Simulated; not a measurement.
`CC[O][AlH2]` + `[SH][SnH3]` → `[AlH2][S][SnH3]` + `CCO` at 298.15 K and 1 bar (ligand exchange at the Al–O bond).

Program: an electronic-structure code. Geometries: PBE0-D4/def2-TZVP. ΔE: electronic, gas phase. CBS: MP2 limit from def2 TZ/QZ plus the TZ coupled-cluster correction, frozen cores. Elements past krypton have def2 core potentials. For Sn outer-core shells are correlated without core-valence functions, which leaves a few kJ/mol of doubt a bond. Each species was taken in one conformer, which may not be the lowest.

```tsv
species	CCSD(T)/CBS energy (Eh)	H − E (kJ/mol)	S (J/(mol·K))
`CC[O][AlH2]`	-397.53493	239.4	328.7
`[SH][SnH3]`	-614.20548	91.8	301.7
`[AlH2][S][SnH3]`	-856.85532	115.3	355.3
`CCO`	-154.88256	224.2	269.4
```

H − E and S are ideal-gas, rigid-rotor, harmonic terms from PBE0-D4/def2-TZVP, for one conformer and one mirror image of each species. 1 Eh = 2625.50 kJ/mol, R = 8.31446 J/(mol·K).

By hand: ΔE, ΔH, ΔS and ΔG.

ΔE = (-856.85532) + (-154.88256) − (-397.53493) − (-614.20548) = 0.00253 Eh = 6.6 kJ/mol. Δ(H − E) = 115.3 + 224.2 − 239.4 − 91.8 = 8.3, so ΔH = 14.9 kJ/mol. ΔS = 355.3 + 269.4 − 328.7 − 301.7 = -5.7 J/(mol·K). ΔG = 14.9 − 298.15 × (-5.7)/1000 = 16.6 kJ/mol.

By hand: the equilibrium constant, and the temperature at which ΔG would vanish if ΔH and ΔS stayed fixed.

log₁₀ K = −ΔG/(RT ln 10) = -2.9. ΔH and −TΔS have one sign here, so there is no such temperature. One of them is within its doubt of zero, so this could turn.

The number of gas molecules stays the same, so ΔS is small and ΔH decides. A doubt of 5 kJ/mol in ΔE shifts log₁₀ K by 0.9 here. Other conformers and mirror images would add mixing entropy, several J/(mol·K) or more a flexible species. Modes under 60 cm⁻¹, often nearly free rotors, make the harmonic entropy too high. These are equilibria of isolated gas molecules and say nothing of rates. Largest T1 diagnostic: 0.013 (customary marks: 0.02 for closed shells, 0.045 for open ones).

Wall times of runs on species here (6 to 11 atoms): PBE0-D4/def2-TZVP relaxation (4 runs), 5.5 to 62 s each; PBE0-D4/def2-TZVP vibrational analysis (4 runs), 25 s to 3.3 min each. They ran on 2 threads of Arm Neoverse V1 (where recorded). Some hosts were shared with other jobs. The program was a development build.
